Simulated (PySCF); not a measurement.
# A PySCF run on AtS⁺

State: ³Σ⁻ (triplet), unpaired electrons π ↑↑.

An equivalent input (the run itself took its basis sets from the Basis Set Exchange, started from a PBE0 density and held the occupation σ 9α 9β, πx 5α 4β, πy 5α 4β, δx 1α 1β, δy 1α 1β):

```python
from pyscf import gto, scf, cc
mol = gto.M(atom='At 0 0 0; S 0 0 2.354', basis={'At': 'def2-SVP', 'S': 'def2-SVP'}, ecp={'At': 'def2-SVP'},
            charge=1, spin=2, verbose=4, symmetry='C2v')
mf = scf.UHF(mol)
mf.irrep_nelec = {'A1': (10, 10), 'A2': (1, 1), 'B1': (5, 4), 'B2': (5, 4)}
mf.conv_tol = 1e-9
mf.max_cycle = 60
mf.diis_space = 10
mf.kernel()
mycc = cc.CCSD(mf, frozen=[[0, 1, 2, 3, 4, 5, 6, 7, 8, 40, 41, 42, 43], [0, 1, 2, 3, 4, 5, 6, 7, 8, 40, 41, 42, 43]])
mycc.run(conv_tol=1e-7, conv_tol_normt=1e-5, max_cycle=80, diis_space=8)
et = mycc.ccsd_t()
```

The SCF ended at -658.42428530 hartree. The coupled-cluster part of the log:

```
******** <class 'pyscf.cc.uccsd.UCCSD'> ********
CC2 = 0
CCSD nocc = (12, 10), nmo = (31, 31)
frozen orbitals [[0, 1, 2, 3, 4, 5, 6, 7, 8, 40, 41, 42, 43], [0, 1, 2, 3, 4, 5, 6, 7, 8, 40, 41, 42, 43]]
max_cycle = 80
direct = 0
conv_tol = 1e-07
conv_tol_normt = 1e-05
diis_space = 8
diis_start_cycle = 0
diis_start_energy_diff = 1e+09
Init t2, MP2 energy = -0.205722183530325
Init E_corr(UCCSD) = -0.205722183530963
cycle = 1  E_corr(UCCSD) = -0.216670649856712  dE = -0.0109484663  norm(t1,t2) = 0.119577
cycle = 2  E_corr(UCCSD) = -0.225682312170848  dE = -0.00901166231  norm(t1,t2) = 0.0457475
cycle = 3  E_corr(UCCSD) = -0.226489002481772  dE = -0.000806690311  norm(t1,t2) = 0.042838
cycle = 4  E_corr(UCCSD) = -0.232272918661122  dE = -0.00578391618  norm(t1,t2) = 0.0324708
cycle = 5  E_corr(UCCSD) = -0.231657121457112  dE = 0.000615797204  norm(t1,t2) = 0.00933377
cycle = 6  E_corr(UCCSD) = -0.231807540257643  dE = -0.000150418801  norm(t1,t2) = 0.00210393
cycle = 7  E_corr(UCCSD) = -0.231831236474223  dE = -2.36962166e-05  norm(t1,t2) = 0.000639207
cycle = 8  E_corr(UCCSD) = -0.231802307284067  dE = 2.89291902e-05  norm(t1,t2) = 0.00018524
cycle = 9  E_corr(UCCSD) = -0.231812012631209  dE = -9.70534714e-06  norm(t1,t2) = 8.10177e-05
cycle = 10  E_corr(UCCSD) = -0.231809925374938  dE = 2.08725627e-06  norm(t1,t2) = 2.63656e-05
cycle = 11  E_corr(UCCSD) = -0.23181097904424  dE = -1.0536693e-06  norm(t1,t2) = 9.4868e-06
cycle = 12  E_corr(UCCSD) = -0.231810876496743  dE = 1.02547497e-07  norm(t1,t2) = 3.28039e-06
cycle = 13  E_corr(UCCSD) = -0.231810934930493  dE = -5.843375e-08  norm(t1,t2) = 1.45546e-06
UCCSD converged
E(UCCSD) = -658.656096232823  E_corr = -0.2318109349304932
UCCSD(T) correction = -0.00943379994936407
```

T1 diagnostic 0.044, D1 0.192, 22 electrons correlated, 4 of the virtual orbitals (those above 20 hartree) left out.

Repeating this along the bond gives Re = 2.395 Å and ωe = 381 cm⁻¹.

A point of this curve took 2.6 CPU seconds beside 0.11 for the integrals, on Arm Neoverse V2 (shared host).

Correlated steps freeze 9 core orbitals. These are scalar-relativistic numbers at best; spin–orbit coupling would shift them, the dissociation energy most. The state was picked by a PBE0 search and need not be the measured ground state.
